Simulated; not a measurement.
One change: `N[Si]1(Cl)CN1` becomes `[SiH3][Si]1(Cl)CN1`.

PBE0-D4/def2-TZVP geometries, multiplicity 1. Each molecule was computed in one conformer, which needn't be the lowest.

```tsv
property	`N[Si]1(Cl)CN1`
HOMO energy (PBE/def2-TZVPP) / eV	-5.49
HOMO energy (PBE0/def2-TZVPP) / eV	-6.82
HOMO–LUMO gap (ωB97M-V/def2-TZVPP) / eV	11.25
HOMO–LUMO gap (PBE0/def2-TZVPP) / eV	7.40
LUMO energy (B3LYP/def2-TZVPP) / eV	0.25
size of the dipole moment (PBE/def2-TZVPP) / D	1.29
```

Give the same properties after the change, and the shifts. (Estimate.)

The calculation gave: 
| property | `[SiH3][Si]1(Cl)CN1` | shift |
| --- | --- | --- |
| HOMO energy (PBE/def2-TZVPP) / eV | -5.65 | -0.16 |
| HOMO energy (PBE0/def2-TZVPP) / eV | -6.91 | -0.09 |
| HOMO–LUMO gap (ωB97M-V/def2-TZVPP) / eV | 10.31 | -0.94 |
| HOMO–LUMO gap (PBE0/def2-TZVPP) / eV | 6.31 | -1.09 |
| LUMO energy (B3LYP/def2-TZVPP) / eV | -0.77 | -1.02 |
| size of the dipole moment (PBE/def2-TZVPP) / D | 0.44 | -0.85 |

With PBE0 the HOMO falls by 0.09 eV and the LUMO falls by 1.18 eV, so the gap narrows by about 1.09 eV. PBE moves the HOMO by -0.16 eV and ωB97M-V by -0.01 eV. Dipoles are sizes alone; their direction can turn.

Positive LUMOs are unbound, so they and the gaps depend on the basis.

B3LYP here is the variant with VWN-RPA as its local correlation; programs differ in this.

Wall times of runs on species here (10 to 11 atoms): PBE0-D4/def2-TZVPP single point (2 runs), 2.9 to 4.7 s each; B97M-V/def2-TZVPP single point, 9.5 s; PBE0-D4/def2-TZVP relaxation (2 runs), 34 s to 2 min each; PBE0-D4/def2-TZVP vibrational analysis, 2.9 min. They ran on 4 threads of Intel Xeon Platinum 8259CL or Intel Xeon Platinum 8488C. The hosts were shared, so the times are rough. The program was a development build.
